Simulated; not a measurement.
Zn III, 28 electrons, occupied as [Ar] 3d8 4p2 (not the ground configuration).

Method: Dirac Kohn-Sham, PBEsol, spin-unpolarised, spherical densities, finite nucleus; open shells fill j = l - 1/2 first; Fermi nuclear charge, rms radius 3.9283 fm; computed with a radial shooting solver on a logarithmic mesh with Libxc functionals.

Energy parts (Ry):
total: -3584.13269
kinetic: 3650.70711
electron-nucleus: -8570.73605
Hartree: 1473.33088
exchange-correlation: -137.43462

Orbitals (lengths in bohr, moments of r in powers of bohr; r(90%) holds 90 % of the orbital's charge):
orbital,occ.,eigenvalue (Ry),<1/r>,r(90%),<r^2>
1s1/2,2,-702.3694,30.21,0.0899,0.003409
2s1/2,2,-88.18903,6.615,0.350,0.06040
2p1/2,2,-78.05274,6.574,0.321,0.04723
2p3/2,4,-76.30173,6.417,0.326,0.04876
3s1/2,2,-12.45817,2.120,1.01,0.5224
3p1/2,2,-9.23013,1.998,1.06,0.5634
3p3/2,4,-8.99624,1.961,1.08,0.5794
3d3/2,4,-3.59952,1.655,1.32,0.7777
3d5/2,4,-3.56848,1.646,1.33,0.7863
4s1/2,0,-2.15830,0.6527,2.96,4.616
4p1/2,2,-1.52659,0.5507,3.50,6.345
4p3/2,0,-1.50681,0.5439,3.54,6.481
4d3/2,0,-0.72428,0.3592,5.39,14.77
4d5/2,0,-0.72265,0.3585,5.40,14.84

The highest occupied level is 4p1/2 at -20.770 eV. The configuration is held as typed, so some empty levels lie below it. The density falls to 0.001 e/bohr^3 at r = 3.85 bohr. Summed over all electrons, <r^2> = 23.85 bohr^2, which gives a Langevin (diamagnetic) susceptibility term of -18.9 x 10^-6 cm^3/mol. The electron density at the nucleus is 2.502e+04 e/bohr^3.

Run on one thread of a shared host, so times are rough (Arm Neoverse N1): 0.13 s of CPU time, 0.13 s wall, 14 iterations on 2198 mesh points.
